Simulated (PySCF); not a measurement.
**Correlation energy of At⁶⁷⁺ (astatine, charge +67)**

[Ar], closed-shell 1S. All numbers are calculated (PySCF 2.14, the spin-free X2C one-electron Hamiltonian (Gaussian nucleus), in an even-tempered Gaussian basis (17 s from 21 bohr⁻², ratio 2.5; 13 p from 27 bohr⁻², ratio 2.5; 4 d from 110 bohr⁻², ratio 2.7; 4 f from 160 bohr⁻², ratio 2.7)). Frozen: 1s2; 16 electrons correlated; the 20 highest virtual orbitals of each spin left out.

```
  level  correlation energy (mhartree)
   CCSD                        -726.51
    (T)                          -0.52
CCSD(T)                        -727.03
```

Diagnostics: T1 = 0.00012, D1 = 0.0003, largest double amplitude 0.010.

Cost of the coupled-cluster step: of the order of 18 core-seconds, for 16 correlated electrons.

Iterations:

```
CC2 = 0
CCSD nocc = 8, nmo = 83
frozen orbitals [0, 84, 85, 86, 87, 88, 89, 90, 91, 92, 93, 94, 95, 96, 97, 98, 99, 100, 101, 102, 103]
max_cycle = 100
direct = 0
conv_tol = 1e-08
conv_tol_normt = 1e-06
diis_space = 8
diis_start_cycle = 0
Init t2, MP2 energy = -17725.7124209792  E_corr(MP2) -0.719720316448369
Init E_corr(CCSD) = -0.719720316448377
cycle = 1  E_corr(CCSD) = -0.725753284058243  dE = -0.00603296761  norm(t1,t2) = 0.00188391
cycle = 2  E_corr(CCSD) = -0.726450672738383  dE = -0.00069738868  norm(t1,t2) = 0.000194997
cycle = 3  E_corr(CCSD) = -0.726513125637193  dE = -6.24528988e-05  norm(t1,t2) = 2.09335e-05
cycle = 4  E_corr(CCSD) = -0.726512605880163  dE = 5.19757029e-07  norm(t1,t2) = 3.36545e-07
cycle = 5  E_corr(CCSD) = -0.726512589163732  dE = 1.67164311e-08  norm(t1,t2) = 6.58182e-09
cycle = 6  E_corr(CCSD) = -0.726512584322096  dE = 4.84163665e-09  norm(t1,t2) = 3.12898e-09
CCSD converged
E(CCSD) = -17725.71921324711  E_corr = -0.7265125843220956
CCSD(T) correction = -0.000517501731139075
```

At this charge the one-electron X2C treatment keeps the bare 1/r₁₂, with no two-electron picture change or Breit term. The effect here is smaller than on the frozen 1s shell; and a scalar Hamiltonian misses the large spin-orbit splitting of the p shells, which matters for ns² → np² pairs.
